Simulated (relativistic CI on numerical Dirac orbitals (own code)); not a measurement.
## What each ingredient does to the levels of Ac72+

Base calculation: Dirac-Coulomb-Breit CI, orbitals from a KLI potential per configuration, model QED (radiative potential, 1s self-energy scaled to tabulated hydrogen-like ionisation energies), unscaled Slater integrals.

Configuration list (outside the closed core [Ne]): 3s2.3p5, 3s2.3p4.3d, 3s.3p6, 3s.3p5.3d, 3s.3p4.3d2, 3p6.3d, 3s2.3p3.3d.4p, 3s2.3p4.4s, 3s.3p4.3d.4s, 3p6.4s, 3s2.3p4.4p, 3p6.4p, 3s2.3p4.4d, 3s2.3p4.4f, 3s.3p5.4s, 3p5.3d.4p, 3s.3p5.4p, 3s.3p5.4d, 3s.3p5.4f, 3s2.3p4.5s, 3s2.3p4.5p, 3s2.3p3.4s.4p, 3s2.3p4.5d, 3s2.3p4.5f, 3s2.3p4.5g, 3s.3p4.4s2, 3s.3p5.5s, 3s.3p5.5p, 3s2.3p3.3d2, 3s2.3p2.3d3, 3s.3p3.3d3, 3s2.3p2.3d2.4s, 3s2.3p2.3d2.4p, 3s2.3p2.3d2.4d, 3p5.3d2, 3p4.3d3, 3p4.3d2.4s, 3p4.3d2.4p, 3p4.3d2.4d, 3s2.3p3.3d.4s, 3s.3p3.3d2.4s, 3s2.3p2.3d.4s2, 3s2.3p2.3d.4s.4p, 3s2.3p2.3d.4s.4d, 3p5.3d.4s, 3p4.3d.4s2, 3p4.3d.4s.4p, 3p4.3d.4s.4d, 3s2.3p3.4s2, 3s.3p3.3d.4s2, 3s2.3p2.4s2.4p, 3s2.3p2.4s2.4d, 3s2.3p3.4p2, 3s2.3p2.3d.4p2, 3s.3p3.3d.4p2, 3s2.3p2.4s.4p2, 3s2.3p2.4p3, 3s2.3p2.4p2.4d. Double excitations out of closed p, d and f shells are left out; levels of such configurations are missing from the list, as are those of other unlisted configurations, and high levels can miss mixing partners. These lack a partner that the ground configuration has and come out too high: 3s2.3p4.4f, 3s.3p5.4p, 3s.3p5.4d, 3s.3p5.4f, 3s2.3p4.5s.

Variants: (1) P86 correlation estimate; (2) one mean potential for all configurations. Shifts of the energy above 3s2.3p5 2P°_3/2, in eV, for the lowest level and the first level of each name with at least 55 % of one term (blank where a level changes its place among those of its configuration and J or its character, or is not in the variant):

```csv
Level,Base,Δ(1),Δ(2)
3s2.3p5 2P°_3/2,0.00,0.00,0.00
3s2.3p4.3d 4F_9/2,490.09,+0.50,-0.34
3s2.3p4.3d 2P_1/2,501.67,+0.50,-0.34
3s2.3p4.3d 2D_5/2,527.82,+0.50,-0.34
3s2.3p5 2P°_1/2,861.84,0.00,+0.01
3s.3p6 2S_1/2,1120.95,+0.30,0.00
3s2.3p4.3d 4D_1/2,1148.10,+0.48,-0.30
3s2.3p4.3d 2G_7/2,1170.17,+0.50,-0.33
```

At this charge energies of transitions that change n are usually good to better than 1 %, and those within a shell (Δn = 0) to a few per cent.

Ionisation energy from the two ground configurations alone: base 9122.66 eV; P86 correlation estimate 9124.94 eV. The NIST ASD value (theoretical) is 9120 eV.

LS names give the leading component of a level, which can be under half, so a name can repeat, a term be missing and a line seem to break the LS rules.

Time and hardware: 3 timed runs behind this needed 12 s of wall time each, on one thread of Intel Xeon 6975P-C (Granite Rapids). The hosts were shared, so the times are rough.
